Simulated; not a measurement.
All-electron atom: Pa10+ in [Hg] 6p1.

All-electron calculation, scalar-relativistic Kohn-Sham, r2SCAN, spin-polarised, spherical densities, finite nucleus; open shells are filled with parallel spins first (spin-orbit coupling, left out, can overturn this in heavy ions); meta-GGA in the generalised Kohn-Sham scheme; Fermi nuclear charge, rms radius 5.6995 fm. Program: a radial shooting solver on a logarithmic mesh with Libxc functionals.

Energy parts (hartree):
| part | energy |
|---|---|
| total | -27170.8036 |
| kinetic | 31779.2924 |
| electron-nucleus | -68205.4899 |
| Hartree | 9713.5383 |
| exchange-correlation | -458.1443 |

Orbitals (lengths in bohr, moments of r in powers of bohr; r(max) is where P^2 peaks; r(90%) holds 90 % of the orbital's charge):
orbital	occ.	eigenvalue (hartree)	<r^4>	<r^2>	r(90%)	r(max)
1s up	1	-4158.502	2.079e-07	0.0002702	0.0257	0.008288
1s down	1	-4158.498	2.079e-07	0.0002702	0.0257	0.008288
2s up	1	-779.8440	0.00002861	0.004040	0.0910	0.04911
2s down	1	-779.8434	0.00002861	0.004040	0.0910	0.04911
2p up	3	-651.4218	0.00002577	0.003592	0.0885	0.04184
2p down	3	-651.4198	0.00002577	0.003592	0.0885	0.04184
3s up	1	-200.5394	0.001008	0.02584	0.221	0.1388
3s down	1	-200.5382	0.001008	0.02584	0.221	0.1388
3p up	3	-164.6510	0.001194	0.02760	0.231	0.1413
3p down	3	-164.6495	0.001194	0.02760	0.231	0.1413
3d up	5	-132.8285	0.0009229	0.02300	0.217	0.1156
3d down	5	-132.8268	0.0009229	0.02300	0.217	0.1156
4s up	1	-54.85230	0.02047	0.1196	0.466	0.3095
4s down	1	-54.84919	0.02047	0.1196	0.465	0.3095
4p up	3	-43.07407	0.02823	0.1391	0.505	0.3300
4p down	3	-43.07098	0.02822	0.1391	0.505	0.3300
4d up	5	-30.95106	0.03574	0.1522	0.538	0.3334
4d down	5	-30.94753	0.03573	0.1522	0.538	0.3334
4f up	7	-18.06107	0.04218	0.1533	0.561	0.2912
4f down	7	-18.05729	0.04216	0.1533	0.561	0.2912
5s up	1	-16.01406	0.3747	0.5178	0.960	0.6461
5s down	1	-16.00547	0.3750	0.5181	0.960	0.6463
5p up	3	-12.37509	0.6005	0.6507	1.08	0.7154
5p down	3	-12.36873	0.5989	0.6504	1.08	0.7157
5d up	5	-8.41297	1.148	0.8823	1.28	0.8070
5d down	5	-8.40275	1.130	0.8772	1.27	0.8069
6s up	1	-6.19767	5.942	2.093	1.91	1.321
6s down	1	-6.12420	5.787	2.063	1.90	1.313
6p up	1	-5.06891	9.731	2.679	2.16	1.500
6p down	0	-4.97662	9.595	2.658	2.16	1.495

The highest occupied level is 6p up at -137.93 eV. The spin density at the nucleus is -42.71 e/bohr^3 (1s -3.18, 2s 1.43, 3s 2.06, 4s 1.89, 5s 6.39, 6s -51.30). For comparison, the ionisation energy in NIST's Atomic Spectra Database is 153 eV (theoretical). In exact Kohn-Sham theory the highest level is minus the ionisation energy, but local and semilocal functionals leave it too shallow, through self-interaction and a potential that decays too fast; potentials with the right tail come closer. The electron density at the nucleus is 6.296e+06 e/bohr^3 (large components only). Summed over all electrons, <r^2> = 25.79 bohr^2, which gives a Langevin (diamagnetic) susceptibility term of -20.4 x 10^-6 cm^3/mol. Spin moment in Bohr magnetons: 1. The density falls to 0.001 e/bohr^3 at r = 2.70 bohr.

Timing: the calculation behind this needed 0.29 s on one thread (processor not recorded).
